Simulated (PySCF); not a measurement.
## Ionisation energy of Fm⁸³⁺ by level of theory

Fm⁸³⁺ [Ne] 3s2 3p5 (2P) → Fm⁸⁴⁺ [Ne] 3s2 3p4 (3P), as a difference of total energies. All numbers are calculated (PySCF 2.14, scalar relativity by spin-free X2C-1e, in an uncontracted even-tempered set (16 s from 31 bohr⁻², ratio 2.5; 13 p from 40 bohr⁻², ratio 2.5; 4 d from 160 bohr⁻², ratio 2.7; 4 f from 240 bohr⁻², ratio 2.7)). Correlated levels: outer shells: 1s2 frozen; virtual orbitals above 40 to 60 times the deepest correlated orbital energy dropped. The calculations carry no spin-orbit coupling.

| method | ionisation energy (eV) |
| --- | --- |
| UHF | 12478.6 |
| MP2 (outer shells) | 12480.0 |
| SCS-MP2 (outer shells) | 12479.9 |
| CCSD (outer shells) | 12480.0 |
| CCSD(T) (outer shells) | 12480.0 |

Spin-orbit coupling is strong in these open shells (close to jj coupling). The scalar numbers leave it out and a first-order estimate fails, so it can dominate the gap to the real levels.

Breit and QED terms and the two-electron picture change are absent.

For comparison: 12020 ± 190 eV (theoretical estimate listed by NIST; NIST Atomic Spectra Database, ionization energies).
